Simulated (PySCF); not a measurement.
trans-ethylamine (C2H7N), singlet, geometry from GFN2-xTB. Base run: DF-PBE0/aug-cc-pVDZ (PySCF).

Here is a job for PySCF.
```python
from pyscf import gto, scf, dft
import numpy

mol = gto.M(
    atom='''
C     1.213476   -0.334892   -0.000539
C    -0.015114    0.579597   -0.000651
N    -1.290446   -0.114699    0.001112
H     2.125830    0.255879   -0.001908
H     1.214788   -0.970561    0.883829
H     1.213446   -0.972580   -0.883454
H     0.006256    1.221171   -0.885941
H     0.007600    1.223192    0.883138
H    -1.361863   -0.710282    0.820130
H    -1.363106   -0.712151   -0.816435
''',
    basis='aug-cc-pvdz',
    charge=0,
    spin=0,
    verbose=4,
)
print('smallest overlap eigenvalue', numpy.linalg.eigvalsh(mol.intor('int1e_ovlp'))[0])

mf = dft.RKS(mol)
mf.xc = 'pbe0'
mf = mf.density_fit(auxbasis='def2-universal-jkfit')
mf.kernel()
mf.analyze()
```

Each row names what was changed in the base input (with any setting that the change needs). The threshold rows call `scf.addons.remove_linear_dep_(mf, threshold=t, lindep=t)`, so the trigger `lindep` is set to the same value as the threshold.

```json
[
 {"change": "base", "ΔE vs base (mEh)": "0.000", "basis functions": "132", "orbitals kept": "132", "dipole (D)": "1.29", "SCF cycles": "9", "outcome": "converged"},
 {"change": "remove_linear_dep_ threshold = 1e-5", "ΔE vs base (mEh)": "0.000", "basis functions": "132", "orbitals kept": "132", "dipole (D)": "1.29", "SCF cycles": "9", "outcome": "converged"},
 {"change": "remove_linear_dep_ threshold = 1e-2", "ΔE vs base (mEh)": "-", "basis functions": "132", "orbitals kept": "-", "dipole (D)": "-", "SCF cycles": "50", "outcome": "not converged"},
 {"change": "remove_linear_dep_ threshold = 1e-6", "ΔE vs base (mEh)": "0.000", "basis functions": "132", "orbitals kept": "132", "dipole (D)": "1.29", "SCF cycles": "9", "outcome": "converged"},
 {"change": "remove_linear_dep_ threshold = 1e-4", "ΔE vs base (mEh)": "0.000", "basis functions": "132", "orbitals kept": "132", "dipole (D)": "1.29", "SCF cycles": "9", "outcome": "converged"},
 {"change": "remove_linear_dep_ threshold = 1e-8", "ΔE vs base (mEh)": "0.000", "basis functions": "132", "orbitals kept": "132", "dipole (D)": "1.29", "SCF cycles": "9", "outcome": "converged"},
 {"change": "remove_linear_dep_ threshold = 1e-3", "ΔE vs base (mEh)": "-", "basis functions": "132", "orbitals kept": "-", "dipole (D)": "-", "SCF cycles": "50", "outcome": "not converged"},
 {"change": "cart = on", "ΔE vs base (mEh)": "-1.058", "basis functions": "138", "orbitals kept": "138", "dipole (D)": "1.29", "SCF cycles": "9", "outcome": "converged"}
]
```
